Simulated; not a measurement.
`C[Se][Ga]([F])[F]` + HI → `[F][Ga]([F])[I]` + `C[SeH]` at 500 K and 1 bar (ligand exchange at a Ga–Se bond).

Isolated molecules relaxed with PBE0-D4/def2-TZVP; ΔE leaves out vibrations. CBS: MP2 limit from def2 TZ/QZ plus the TZ coupled-cluster correction, frozen cores. Elements past krypton have def2 core potentials. For Ga, I, Se outer-core shells are correlated without core-valence functions, which leaves a few kJ/mol of doubt a bond. Scalar relativity is left out up to krypton. Each species was taken in one conformer, which may not be the lowest.

```
            species  CCSD(T)/CBS energy (Eh)  H − E (kJ/mol)  S (J/(mol·K))
`C[Se][Ga]([F])[F]`              -4564.21286           158.2          458.1
                 HI               -298.03592            28.6          221.6
  `[F][Ga]([F])[I]`              -2421.09887            44.7          371.3
           `C[SeH]`              -2441.15625           142.1          299.3
```

H − E and S are ideal-gas, rigid-rotor, harmonic terms from PBE0-D4/def2-TZVP, for one conformer and one mirror image of each species. 1 Eh = 2625.50 kJ/mol, R = 8.31446 J/(mol·K).

By hand: ΔE, ΔH, ΔS and ΔG.

ΔE = (-2421.09887) + (-2441.15625) − (-4564.21286) − (-298.03592) = -0.00634 Eh = -16.6 kJ/mol. Δ(H − E) = 44.7 + 142.1 − 158.2 − 28.6 = 0.0, so ΔH = -16.6 kJ/mol. ΔS = 371.3 + 299.3 − 458.1 − 221.6 = -9.1 J/(mol·K). ΔG = -16.6 − 500 × (-9.1)/1000 = -12.1 kJ/mol.

By hand: the equilibrium constant, and the temperature at which ΔG would vanish if ΔH and ΔS stayed fixed.

log₁₀ K = −ΔG/(RT ln 10) = 1.3. ΔG = 0 at ΔH/ΔS = 1824 K, though so small a ΔS makes that figure unsure.

The number of gas molecules stays the same, so ΔS is small and ΔH decides. A doubt of 5 kJ/mol in ΔE shifts log₁₀ K by 0.5 here. Other conformers and mirror images would add mixing entropy, several J/(mol·K) or more a flexible species. Modes under 60 cm⁻¹, often nearly free rotors, make the harmonic entropy too high. These are equilibria of isolated gas molecules and say nothing of rates. Largest T1 diagnostic: 0.013 (customary marks: 0.02 for closed shells, 0.045 for open ones).

Wall times of runs on species here (2 to 8 atoms): PBE0-D4/def2-TZVP relaxation (4 runs), 2 to 43 s each; PBE0-D4/def2-TZVP vibrational analysis (4 runs), 3.6 s to 3 min each. They ran on 2 to 4 threads of Arm Neoverse V1 or Arm Neoverse V2 (where recorded). Some hosts were shared, and the program was a development build.
